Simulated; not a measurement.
U62+, 30 electrons, occupied as [Ar] 3d10 4s2. Calculated with a radial shooting solver on a logarithmic mesh with Libxc functionals: Dirac Kohn-Sham, LB94 model potential, spin-unpolarised, spherical densities, finite nucleus; Fermi nuclear charge, rms radius 5.8571 fm.

Spin-orbit splittings of the eigenvalues, e(l+1/2) - e(l-1/2), with zeta = 2 splitting/(2l+1) and mean radii in bohr:

shell  occ.  splitting (eV)  zeta (eV)  <r> j=l-1/2  <r> j=l+1/2
2p        6            3875       2583      0.04554      0.05571
3p        6           928.8      619.2       0.1354       0.1524
3d       10           192.6      77.03       0.1310       0.1360

Run time: the calculation behind this took 0.15 s of wall time on one thread (processor not recorded).
